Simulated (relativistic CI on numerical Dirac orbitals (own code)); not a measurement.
One change at a time: Fr10+

Base calculation: Dirac-Coulomb-Breit CI, KLI orbitals optimised for each configuration, model QED (radiative potential, 1s self-energy scaled to tabulated hydrogen-like ionisation energies), unscaled Slater integrals.

Configuration list (outside the closed core [Kr] 4d10 4f14): 5s2 5p6 5d9, 5s2 5p6 5d8 6s, 5s2 5p6 5d8 5f, 5s2 5p5 5d10, 5s2 5p6 5d8 6p, 5s2 5p6 5d8 5g, 5s2 5p6 5d7 6s 6p, 5s2 5p6 5d7 5f 6s, 5s 5p6 5d10, 5s2 5p6 5d8 6d, 5s2 5p5 5d9 5f, 5s2 5p6 5d8 7s, 5s2 5p6 5d8 7p, 5s2 5p6 5d8 6f, 5s2 5p6 5d7 6s2, 5s2 5p6 5d6 5f 6s2, 5s2 5p6 5d6 6s2 6p, 5s2 5p6 5d6 5g 6s2. Double excitations out of closed p, d and f shells are left out; levels of such configurations are missing from the list, as are those of other unlisted configurations, and high levels can miss mixing partners.

The lowest level and the first level of each name with at least 55 % of one term (blank where a level has no safe partner in the second run):

| Level | Base (cm⁻¹) | Shift (cm⁻¹) |
| --- | --- | --- |
| 5s2 5p6 5d9 2D_5/2 | 0 | 0 |
| 5s2 5p6 5d9 2D_3/2 | 42948 | -148 |
| 5s2 5p6 5d8 6s 4F_9/2 | 365429 | -1063 |
| 5s2 5p6 5d8 6s 4P_1/2 | 408494 | -1094 |
| 5s2 5p6 5d8 6s 4F_5/2 | 409775 | -901 |
| 5s2 5p6 5d8 6s 4F_7/2 | 409929 | -881 |
| 5s2 5p6 5d8 6s 4P_3/2 | 422123 | -936 |
| 5s2 5p6 5d8 6s 2G_9/2 | 433931 | -947 |
| 5s2 5p6 5d8 6s 2G_7/2 | 435478 | -931 |
| 5s2 5p6 5d8 6s 2P_1/2 | 437095 | -879 |
| 5s2 5p6 5d8 6s 2S_1/2 | 501889 | -878 |
| 5s2 5p6 5d8 6p 4G°_7/2 | 548077 | -388 |
| 5s2 5p6 5d8 6p 4P°_1/2 | 563331 | -526 |
| 5s2 5p6 5d8 6p 2H°_9/2 | 570969 | -518 |
| 5s2 5p6 5d8 6p 4G°_11/2 | 579505 | -329 |
| 5s2 5p6 5d8 6p 4F°_9/2 | 586097 | -256 |
| 5s2 5p6 5d8 6p 2D°_5/2 | 589576 | -166 |
| 5s2 5p6 5d8 6p 4G°_9/2 | 621428 | -48 |
| 5s2 5p6 5d8 5f 4F°_9/2 | 639969 | -1384 |
| 5s2 5p6 5d8 6p 2H°_11/2 | 641466 | -264 |
| 5s2 5p6 5d8 5f 4I°_15/2 | 643799 | -1399 |

At this charge transitions that keep the count of f electrons are usually good to a few per cent. Terms inside the open d or f shell come out 10 to 20 % too wide with unscaled integrals. Levels and lines within the n = 5 or 6 shells can be off by up to 10 % or somewhat more, and those that change n by about 2 %, since core polarisation is missing. Levels that differ in their count of f electrons can be misplaced by several ten thousand cm⁻¹, since the correlation energy of f electrons is missing or only estimated; rates across such gaps can be off by orders of magnitude.

Q: One thing was changed in a second run, which moved the levels as shown. Which?
A. Breit term removed
B. QED terms removed
C. one mean potential for all configurations
D. configuration mixing switched off

A: C. One mean potential for all configurations. One potential for all configurations removes the relaxation of the orbitals, which moves whole configurations and changes the integrals a little.

LS names give the leading component of a level, which can be under half, so a name can repeat, a term be missing and a line seem to break the LS rules.

Run times: of two timed runs behind this, the shorter needed 0.99 s of wall time and the longer 2.1 s, on one thread of Arm Neoverse V2. The hosts were shared with other jobs.
